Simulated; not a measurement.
PBE against PBE0 for SiH(NMe2)3, multiplicity 1. Each level is taken at its own relaxed geometries (where no basis is named, def2-SVP; DFT functionals carry a dispersion term only where D3 is named).

The structure compared is the lowest at PBE0 among those that both levels reach and that pass the checks made (modes over 15 cm⁻¹, clear bonding, no singlet with degenerate open orbitals and, where defined, T1 under 0.022 for singlets or 0.03 for open shells and <S²> within 0.1 of the pure value). Its geometry at PBE0:

```xyz
29

Si    -0.1412    -0.6485    -0.1356
N     -1.2687     0.0793     0.9690
C     -2.5426     0.6011     0.5403
C     -1.1823    -0.1080     2.3960
N     -0.3044     0.2216    -1.6348
C     -0.2006     1.6567    -1.7016
C     -0.2288    -0.4284    -2.9167
N      1.3958    -0.6599     0.6823
C      2.3273    -1.7500     0.5579
C      1.9659     0.5315     1.2570
H     -0.3592    -2.0790    -0.5202
H     -2.7298     1.6104     0.9567
H     -3.3855    -0.0426     0.8644
H     -2.5779     0.6739    -0.5555
H     -1.9835    -0.7734     2.7769
H     -0.2165    -0.5571     2.6659
H     -1.2766     0.8529     2.9389
H      0.7650     1.9937    -2.1313
H     -1.0029     2.0934    -2.3286
H     -0.2932     2.0981    -0.6976
H     -1.0439    -0.0938    -3.5881
H     -0.3207    -1.5192    -2.8050
H      0.7263    -0.2256    -3.4438
H      3.1964    -1.4993    -0.0846
H      1.8360    -2.6326     0.1216
H      2.7324    -2.0497     1.5444
H      2.3703     0.3402     2.2705
H      2.7985     0.9407     0.6487
H      1.2021     1.3182     1.3525
```
Charge 0, spin multiplicity 1.

| quantity | PBE | PBE0 | PBE − PBE0 |
|---|---|---|---|
| CN(C)[SiH](N(C)C)N(C)C (C3) above CN(C)[SiH](N(C)C)N(C)C (Cs) [sorted bond angles differing by up to 10°; C–N–Si–N torsions 20/21/22/74/75° against 35/53/66/67°] (kcal/mol) | 0.4 | 0.3 | +0.1 |
| mean C–H bond (Å) | 1.115 | 1.106 | +0.009 |
| mean N–C bond (Å) | 1.450 | 1.440 | +0.010 |
| mean N–Si bond (Å) | 1.756 | 1.740 | +0.016 |
| mean Si–H bond (Å) | 1.508 | 1.497 | +0.011 |
| highest mode (cm⁻¹) | 3066 | 3159 | -93 |
| harmonic zero-point energy (kcal/mol) | 156.26 | 161.77 | -5.51 |

Energy differences are electronic, without zero-point terms. The ab initio and DFT runs are restricted. PBE started from a stationary point reached with GFN2-xTB; PBE0 started from a stationary point reached with GFN2-xTB. Only some starts were tried; other isomers or loose complexes may lie lower. Modes are matched by rank, not by symmetry. 

PBE0 is itself an approximate functional, so these are differences between two approximations. Differences are taken before rounding.
Bonds are judged by distance (1.2 times the sum of covalent radii, 1.32 for bridging hydrogen, 1.5 where pieces are held stiffly; atoms across a flat four-ring of two O, N, S or halogen bridges, and doubly bridged s-block atoms, are not joined).
